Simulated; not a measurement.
Reactions of C4H4ClF, SMILES `FC#CCCCl`.

Computed with an electronic-structure code on PBE0-D4/def2-TZVP structures; ΔE is electronic, products minus reactants. CCSD(T)/CBS is the MP2 limit (def2-TZVPP, def2-QZVPP) plus CCSD(T) − MP2 in def2-TZVPP, frozen cores. This one scheme is used for every species, atoms too. DFT in def2-TZVPP. Open shells (•) are unrestricted, without spin–orbit coupling. Spin–orbit coupling would lower the free atoms: a little for C, Cl, F. Elements past krypton have def2 core potentials. For Te outer-core shells are correlated without core-valence functions, so the limit isn't a true one: a few kJ/mol of doubt a bond, and 10 to 20 or more in all where bonds break to atoms. One conformer a species, not always the lowest.

```json
{"reaction": "`FC#CCCCl` + `CCO` → `CCOCCCl` + `C#CF`", "CCSD(T)/CBS(def2) (kJ/mol)": "47"}
{"reaction": "`FC#CCCCl` + H₂Te → `FC#C[TeH]` + `CCCl`", "CCSD(T)/CBS(def2) (kJ/mol)": "-3"}
{"reaction": "`FC#CCCCl` + H₂O → `OCC#CF` + `CCl`", "CCSD(T)/CBS(def2) (kJ/mol)": "67"}
{"reaction": "`FC#CCCCl` + H₂ → `C#CCCCl` + H–F", "CCSD(T)/CBS(def2) (kJ/mol)": "-171"}
{"reaction": "`FC#CCCCl` + `OCF` → `FCOCCCl` + `C#CF`", "CCSD(T)/CBS(def2) (kJ/mol)": "?"}
{"reaction": "`FC#CCCCl` → `FC1=CCC1Cl`", "CCSD(T)/CBS(def2) (kJ/mol)": "-96"}
{"reaction": "`FC#CCCCl` + H–F → `FC#CF` + `CCCl`", "CCSD(T)/CBS(def2) (kJ/mol)": "?"}
{"reaction": "`FC#CCCCl` → 4 C• + Cl• + F• + 4 H•", "CCSD(T)/CBS(def2) (kJ/mol)": "?"}
{"reaction": "`FC#CCCCl` + H₂ → `CCC#CF` + HCl", "CCSD(T)/CBS(def2) (kJ/mol)": "-79"}
{"reaction": "`FC#CCCCl` + CH₄ → `CCC#CF` + `CCl`", "CCSD(T)/CBS(def2) (kJ/mol)": "14"}
```

Fill in the missing values. (An estimate is asked.)

The program gave: `FC#CCCCl` + `OCF` → `FCOCCCl` + `C#CF`: +50.7 kJ/mol; `FC#CCCCl` + H–F → `FC#CF` + `CCCl`: +143.2 kJ/mol; `FC#CCCCl` → 4 C• + Cl• + F• + 4 H•: +4046.6 kJ/mol.

Largest T1 diagnostic: 0.013, for `C#CF`.

Wall-clock times of runs on species here (2 to 15 atoms): PBE0-D4/def2-TZVPP single point (20 runs), 0.05 to 6.5 s each on 2 to 4 threads, plus one NVIDIA H100 GPU for one of the runs; PBE0-D4/def2-TZVP vibrational analysis (18 runs), 0.15 s to 3.1 min each on 2 to 4 threads, plus one NVIDIA H100 GPU for one of the runs. They ran on various AMD EPYC, Arm Neoverse and Intel Xeon processors (where recorded). Some hosts and some GPUs were shared, so the times are rough. The program was a development build.
